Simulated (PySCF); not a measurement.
Isomers of C6H11PSi.

All values: PBE0/pcSseg-1 (PySCF) at GFN2-xTB geometries, gas phase, one conformer each.

Question: Rank by LUMO energy, highest first.
A. `[SiH3:1][CH2:2][P:3]1[CH:4]=[CH:5][CH2:6][CH:7]=[CH:8]1` with Si1–C2–P3–C4 -48°, C2–P3–C4–C5 134°, C4–C5–C6–C7 -33°, C5–C6–C7–C8 33°, C2–P3–C8–C7 -134°
B. `c1([pH]c(cc1[SiH3])C)C`
C. `[CH:1]#[C:2][P:3]([CH:4]=[CH2:5])[SiH:6]([CH3:7])[CH3:8]` with C2–P3–C4–C5 13°, C2–P3–Si6–C7 -70°
D. `[CH3:1][Si@@H:2]([PH2:3])[C:4]#[C:5][CH:6]1[CH2:7][CH2:8]1` with C1–Si2–P3–H 168° and 75°
E. `C#C/P=C/[Si](C)(C)C`

Answer: D (0.03 eV), A (-0.10 eV), C (-0.26 eV), B (-1.17 eV), E (-2.25 eV).

Question: Rank by the lowest Hirshfeld charge on any atom, highest value first.
A. `[SiH3]c1c(C)c([pH]c1)C`
B. `C#C/P=C/[Si](C)(C)C`
C. `[SiH3:1][CH2:2][P:3]1[CH:4]=[CH:5][CH2:6][CH:7]=[CH:8]1` with Si1–C2–P3–C4 -48°, C2–P3–C4–C5 134°, C4–C5–C6–C7 -33°, C5–C6–C7–C8 33°, C2–P3–C8–C7 -134°

Answer: A (-0.122 e), C (-0.203 e), B (-0.218 e).

Question: Rank by HOMO energy, lowest first.
A. `[SiH3:1][CH2:2][P:3]1[CH:4]=[CH:5][CH2:6][CH:7]=[CH:8]1` with Si1–C2–P3–C4 -48°, C2–P3–C4–C5 134°, C4–C5–C6–C7 -33°, C5–C6–C7–C8 33°, C2–P3–C8–C7 -134°
B. `[CH3:1][SiH2:2][P:3]1[CH:4]=[CH:5][CH2:6][CH:7]=[CH:8]1` with C1–Si2–P3–C4 -171°, Si2–P3–C4–C5 124°, C4–C5–C6–C7 -26°, C5–C6–C7–C8 26°, Si2–P3–C8–C7 -123°
C. `Cc1cc([SiH3])c(C)[pH]1`
D. `C#C/P=C/[Si](C)(C)C`
E. `[CH:1]#[C:2][P:3]([CH:4]=[CH2:5])[SiH:6]([CH3:7])[CH3:8]` with C2–P3–C4–C5 13°, C2–P3–Si6–C7 -70°
F. `[CH3:1][Si@@H:2]([PH2:3])[C:4]#[C:5][CH:6]1[CH2:7][CH2:8]1` with C1–Si2–P3–H 168° and 75°

Answer: D (-7.15 eV), F (-6.90 eV), E (-6.44 eV), C (-6.26 eV), A (-6.14 eV), B (-6.01 eV).

All values together:

```json
{"SMILES": "Cc1cc([SiH3])c(C)[pH]1", "μ (D)": "0.65", "HOMO (eV)": "-6.26", "LUMO (eV)": "-1.17", "lowest IAO charge (e)": "-0.427 (C)", "highest IAO charge (e)": "+0.588 (Si)", "lowest Hirshfeld charge (e)": "-0.122 (C)", "highest Hirshfeld charge (e)": "+0.306 (Si)"}
{"SMILES": "C=CC1=C(C)P1C[SiH3]", "μ (D)": "1.78", "HOMO (eV)": "-6.21", "LUMO (eV)": "-1.12", "lowest IAO charge (e)": "-0.742 (C)", "highest IAO charge (e)": "+0.600 (Si)", "lowest Hirshfeld charge (e)": "-0.220 (C)", "highest Hirshfeld charge (e)": "+0.302 (Si)"}
{"SMILES": "Cc1[pH]cc([SiH3])c1C", "μ (D)": "1.16", "HOMO (eV)": "-6.39", "LUMO (eV)": "-1.07", "lowest IAO charge (e)": "-0.431 (C)", "highest IAO charge (e)": "+0.592 (Si)", "lowest Hirshfeld charge (e)": "-0.122 (C)", "highest Hirshfeld charge (e)": "+0.306 (Si)"}
{"SMILES": "C[SiH2]P1C=CCC=C1", "μ (D)": "1.20", "HOMO (eV)": "-6.01", "LUMO (eV)": "-0.29", "lowest IAO charge (e)": "-0.710 (C)", "highest IAO charge (e)": "+0.584 (Si)", "lowest Hirshfeld charge (e)": "-0.211 (C)", "highest Hirshfeld charge (e)": "+0.286 (Si)"}
{"SMILES": "C[Si@@H](P)C#CC1CC1", "μ (D)": "2.47", "HOMO (eV)": "-6.90", "LUMO (eV)": "0.03", "lowest IAO charge (e)": "-0.711 (C)", "highest IAO charge (e)": "+0.761 (Si)", "lowest Hirshfeld charge (e)": "-0.210 (C)", "highest Hirshfeld charge (e)": "+0.328 (Si)"}
{"SMILES": "[SiH3]CP1C=CCC=C1", "μ (D)": "0.89", "HOMO (eV)": "-6.14", "LUMO (eV)": "-0.10", "lowest IAO charge (e)": "-0.729 (C)", "highest IAO charge (e)": "+0.597 (Si)", "lowest Hirshfeld charge (e)": "-0.203 (C)", "highest Hirshfeld charge (e)": "+0.299 (Si)"}
{"SMILES": "C#CP(C=C)[SiH](C)C", "μ (D)": "1.21", "HOMO (eV)": "-6.44", "LUMO (eV)": "-0.26", "lowest IAO charge (e)": "-0.716 (C)", "highest IAO charge (e)": "+0.767 (Si)", "lowest Hirshfeld charge (e)": "-0.215 (C)", "highest Hirshfeld charge (e)": "+0.330 (Si)"}
{"SMILES": "C#C/P=C/[Si](C)(C)C", "μ (D)": "1.19", "HOMO (eV)": "-7.15", "LUMO (eV)": "-2.25", "lowest IAO charge (e)": "-0.721 (C)", "highest IAO charge (e)": "+1.075 (Si)", "lowest Hirshfeld charge (e)": "-0.218 (C)", "highest Hirshfeld charge (e)": "+0.403 (Si)"}
```

Conformers: `[CH2:1]=[CH:2][C:3]1=[C:4]([CH3:5])[P:6]1[CH2:7][SiH3:8]` with C1–C2–C3–C4 176°, C4–P6–C7–Si8 77°; `[CH3:1][SiH2:2][P:3]1[CH:4]=[CH:5][CH2:6][CH:7]=[CH:8]1` with C1–Si2–P3–C4 -171°, Si2–P3–C4–C5 124°, C4–C5–C6–C7 -26°, C5–C6–C7–C8 26°, Si2–P3–C8–C7 -123°; `[CH3:1][Si@@H:2]([PH2:3])[C:4]#[C:5][CH:6]1[CH2:7][CH2:8]1` with C1–Si2–P3–H 168° and 75°; `[SiH3:1][CH2:2][P:3]1[CH:4]=[CH:5][CH2:6][CH:7]=[CH:8]1` with Si1–C2–P3–C4 -48°, C2–P3–C4–C5 134°, C4–C5–C6–C7 -33°, C5–C6–C7–C8 33°, C2–P3–C8–C7 -134°; `[CH:1]#[C:2][P:3]([CH:4]=[CH2:5])[SiH:6]([CH3:7])[CH3:8]` with C2–P3–C4–C5 13°, C2–P3–Si6–C7 -70°.

Timing: 8 timed runs behind this (PBE0/pcSseg-1 NMR shielding; inputs of 19 atoms) took 44 s to 2.1 min of wall time each (median 62 s), on one thread of various Arm Neoverse and Intel Xeon processors (where recorded). Some hosts were shared, so the times are rough.
